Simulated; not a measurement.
Results of a calculation; reference values are marked as such.
Ni4+, 24 electrons, occupied as [Ar] 3d6. Code: a radial shooting solver on a logarithmic mesh with Libxc functionals. Model: scalar-relativistic Kohn-Sham, r2SCAN, spin-unpolarised, spherical densities, finite nucleus; meta-GGA in the generalised Kohn-Sham scheme; Fermi nuclear charge, rms radius 3.7757 fm.

Normalised radial functions P(r) = r R(r), r in bohr:

r,3s
0.004485,0.1445
0.005138,0.1619
0.005839,0.1798
0.00669,0.2003
0.007604,0.2209
0.008711,0.2440
0.009901,0.2667
0.01125,0.2900
0.01289,0.3147
0.01465,0.3374
0.01679,0.3597
0.01908,0.3778
0.02186,0.3926
0.02484,0.4004
0.02846,0.4002
0.03235,0.3897
0.03706,0.3650
0.04212,0.3268
0.04826,0.2681
0.05485,0.1944
0.06234,0.1023
0.07142,-0.0144
0.08118,-0.1389
0.093,-0.2804
0.1057,-0.4136
0.1211,-0.5425
0.1376,-0.6379
0.1577,-0.6953
0.1792,-0.6931
0.2053,-0.6181
0.2334,-0.4734
0.2652,-0.2592
0.3039,0.0311
0.3454,0.3410
0.3957,0.6737
0.4497,0.9533
0.5152,1.1777
0.5856,1.2940
0.6709,1.3057
0.7625,1.2193
0.8736,1.0490
0.9929,0.8462
1.138,0.6215
1.293,0.4286
1.469,0.2712
1.684,0.1501
1.913,0.0771
2.192,0.0333
2.491,0.0132
2.854,0.0042
3.244,0.0012
3.717,0.0003
4.224,0.0000
4.84,0.0000
5.501,0.0000
6.302,0.0000
7.163,0.0000

3s: eigenvalue -176.93 eV, 2 radial nodes at r = 0.0703, 0.300 bohr, <r> = 0.728 bohr, 90 % of the charge inside 1.08 bohr.

Timing: the run behind this needed 0.11 s (wall time) on one thread (processor not recorded).
